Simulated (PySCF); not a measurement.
Compound: C₆H₄FNO₂.
Geometry (PBE0-D3(BJ)/def2-SVP, Å), atoms numbered from 1 in this order:
```
atom  x, y, z in Å
O1     2.8384    1.3395   -0.3871
N2     2.3828    0.2328   -0.2031
O3     3.0347   -0.7809   -0.0868
C4     0.9249    0.1104   -0.1095
C5     0.3656   -1.1470    0.1016
C6    -1.0151   -1.2612    0.1986
C7    -1.7965   -0.1144    0.0828
F8    -3.1133   -0.2245    0.1818
C9    -1.2378    1.1431   -0.1322
C10    0.1431    1.2559   -0.2302
H11    1.0224   -2.0128    0.1861
H12   -1.4998   -2.2246    0.3638
H13   -1.8911    2.0129   -0.2178
H14    0.6317    2.2162   -0.3957
```

Method: TDDFT CAM-B3LYP/def2-SVPD, vertical, gas phase, core orbitals frozen in the response (PySCF 2.14.0, density-fitted response routines).

Frontier orbitals with the atoms that hold most of them (Löwdin shares over 4%, at most four atoms; ? is withheld):

```
orbital  ε (eV)                            atoms
 HOMO-3  -10.84           O1 42%, O3 42%, N2 13%
 HOMO-2  -10.45            O3 44%, O1 44%, N2 5%
 HOMO-1   -9.75                                ?
   HOMO   -9.43                                ?
   LUMO       ?    N2 24%, O3 19%, O1 19%, C7 8%
 LUMO+1   -0.27  C10 19%, C5 19%, C9 18%, C6 18%
 LUMO+2    0.86    C7 16%, N2 15%, C4 13%, C6 9%
```

(1) Which atoms hold the HOMO, and with what shares?

(2) Which atoms hold the HOMO-1, and with what shares?

(3) What is the LUMO energy, and the HOMO–LUMO gap?

Answers

(1) C4 (bonded to 2 C and N) 22%; C7 (bonded to 2 C and F) 20%; F8 (bonded to C) 11%; C6 (bonded to 2 C and H) 11%. By element: carbon 53% or more, fluorine 11%.

(2) C9 (bonded to 2 C and H) 20%; C6 (bonded to 2 C and H) 20%; C5 (bonded to 2 C and H) 20%; C10 (bonded to 2 C and H) 20%.

(3) ε(LUMO) = -1.65 eV; the gap is 7.77 eV (0.2856 hartree).

How does S1 compare with the orbital gap of 7.77 eV?

S1 is at 4.10 eV (f = 0.0000), 3.67 eV below the gap, made of HOMO-2→LUMO (91%), HOMO-2→LUMO+2 (8%). Its leading pair isn't HOMO and LUMO; the energies of that pair differ by 8.80 eV. 

One configuration dominates each of S1, S3, S4 and S7. Which, and how do the shares of the two leading atoms of either orbital change from the occupied to the empty one?

- S1 (4.10 eV, f 0.0000), HOMO-2→LUMO (91%): O3 44% → 19%, O1 44% → 19%, N2 5% → 24%
- S3 (5.02 eV, f 0.0063), HOMO-1→LUMO (74%): C9 20% → at most 8%, C6 20% → at most 8%, N2 at most 20% → 24%, O3 at most 20% → 19%
- S4 (5.06 eV, f 0.236), HOMO→LUMO (94%): C4 22% → at most 8%, C7 20% → 8%, N2 at most 11% → 24%, O3 at most 11% → 19%
- S7 (6.69 eV, f 0.241), HOMO-1→LUMO+1 (76%): C9 20% → 18%, C6 20% → 18%, C10 20% → 19%, C5 20% → 19%

The TDDFT CAM-B3LYP/def2-SVPD run behind this (14 atoms in its input) needed 4.8 min on one thread of Arm Neoverse V1, with a peak memory of 1.4 GiB. The host was shared with other jobs.
